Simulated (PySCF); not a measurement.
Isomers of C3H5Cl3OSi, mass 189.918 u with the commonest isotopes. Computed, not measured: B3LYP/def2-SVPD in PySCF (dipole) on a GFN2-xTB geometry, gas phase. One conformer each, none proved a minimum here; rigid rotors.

Task: Order these by rotational constant A, largest first.
A. `[O:1]=[CH:2][CH2:3][SiH2:4][C:5]([Cl:6])([Cl:7])[Cl:8]` with O1–C2–C3–Si4 -87°, C2–C3–Si4–C5 -173°
B. `[SiH3:1][O:2]/[C:3](=[CH:4]\[Cl:5])[CH:6]([Cl:7])[Cl:8]` with Si1–O2–C3–C4 8°, O2–C3–C6–Cl7 102°
C. `[O:1]=[CH:2][C@H:3]([SiH3:4])[C:5]([Cl:6])([Cl:7])[Cl:8]` with O1–C2–C3–Si4 -81°
D. `[O:1]=[CH:2][SiH2:3][CH2:4][C:5]([Cl:6])([Cl:7])[Cl:8]` with O1–C2–Si3–C4 2°, C2–Si3–C4–C5 -172°

Result: A (1589 MHz), D (1494 MHz), B (1382 MHz), C (1174 MHz).

Task: Order these by rotational constant B, largest first.
A. `[O:1]=[CH:2][SiH2:3][CH2:4][C:5]([Cl:6])([Cl:7])[Cl:8]` with O1–C2–Si3–C4 2°, C2–Si3–C4–C5 -172°
B. `[SiH3:1][O:2]/[C:3](=[CH:4]\[Cl:5])[CH:6]([Cl:7])[Cl:8]` with Si1–O2–C3–C4 8°, O2–C3–C6–Cl7 102°
C. `[O:1]=[CH:2][C@H:3]([SiH3:4])[C:5]([Cl:6])([Cl:7])[Cl:8]` with O1–C2–C3–Si4 -81°
D. `[O:1]=[CH:2][CH2:3][SiH2:4][C:5]([Cl:6])([Cl:7])[Cl:8]` with O1–C2–C3–Si4 -87°, C2–C3–Si4–C5 -173°

Result: C (882.9 MHz), B (596.8 MHz), A (571.1 MHz), D (541.5 MHz).

Task: Order these by out-of-plane moment Σ m c² = (Ia + Ib − Ic)/2, largest first.
A. `[O:1]=[CH:2][SiH2:3][CH2:4][C:5]([Cl:6])([Cl:7])[Cl:8]` with O1–C2–Si3–C4 2°, C2–Si3–C4–C5 -172°
B. `[SiH3:1][O:2]/[C:3](=[CH:4]\[Cl:5])[CH:6]([Cl:7])[Cl:8]` with Si1–O2–C3–C4 8°, O2–C3–C6–Cl7 102°
C. `[O:1]=[CH:2][CH2:3][SiH2:4][C:5]([Cl:6])([Cl:7])[Cl:8]` with O1–C2–C3–Si4 -87°, C2–C3–Si4–C5 -173°
D. `[O:1]=[CH:2][C@H:3]([SiH3:4])[C:5]([Cl:6])([Cl:7])[Cl:8]` with O1–C2–C3–Si4 -81°

Result: C (155.26 u·Å²), A (147.92 u·Å²), D (144.83 u·Å²), B (122.52 u·Å²).

```tsv
SMILES	point group	Ia (u·Å²)	Ib (u·Å²)	Ic (u·Å²)	κ	μa (D)	μb (D)	μc (D)
O=CC[SiH2]C(Cl)(Cl)Cl	C1	317.98	933.37	940.84	-0.99	0.59	1.24	0.99
[SiH3]O/C(=C\Cl)C(Cl)Cl	C1	365.75	846.76	967.48	-0.83	1.17	0.48	0.53
O=C[SiH2]CC(Cl)(Cl)Cl	C1	338.24	884.90	927.31	-0.94	1.00	1.71	0.02
O=C[C@H]([SiH3])C(Cl)(Cl)Cl	C1	430.30	572.38	713.02	-0.25	0.57	1.93	0.33
```

Timing: 4 timed runs behind this (TDDFT B3LYP/def2-SVPD; inputs of 13 atoms) needed 86 to 92 s of wall time each, on one thread of Arm Neoverse N1. The hosts were shared with other jobs, which can slow a run.
